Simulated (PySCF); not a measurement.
The PySCF input:
```python
from pyscf import gto, scf, solvent

mol = gto.M(
    atom='''
N    -1.179342   -0.176333    0.018981
N    -0.091704    0.304388   -0.081768
O     1.112165   -0.112049    0.054938
''',
    basis='aug-cc-pvdz',
    charge=-1,
    spin=1,
    verbose=4,
)

mf = scf.UHF(mol)
mf = mf.PCM()
mf.with_solvent.method = 'COSMO'
mf.with_solvent.eps = 35.688
mf.kernel()
```

### Question
What is the computed number of basis functions (HF/aug-cc-pVDZ, COSMO(acetonitrile) (PySCF))?

### Answer
69

### Question
Estimate the HOMO energy that HF/aug-cc-pVDZ, COSMO(acetonitrile) returns for this input.

### Answer
-8.44 eV

### Question
Estimate the Mulliken (on the basis functions themselves) charges in atom order that HF/aug-cc-pVDZ, COSMO(acetonitrile) returns for this input.

### Answer
N1 -0.29, N2 0.26, O3 -0.97

### Question
Give the total energy at the level HF/aug-cc-pVDZ, COSMO(acetonitrile).

### Answer
-183.797254 Ha

### Question
What is the computed <S^2> (HF/aug-cc-pVDZ, COSMO(acetonitrile))?

### Answer
0.849

These values belong to the state on which the SCF converged, which isn't shown to be the lowest.
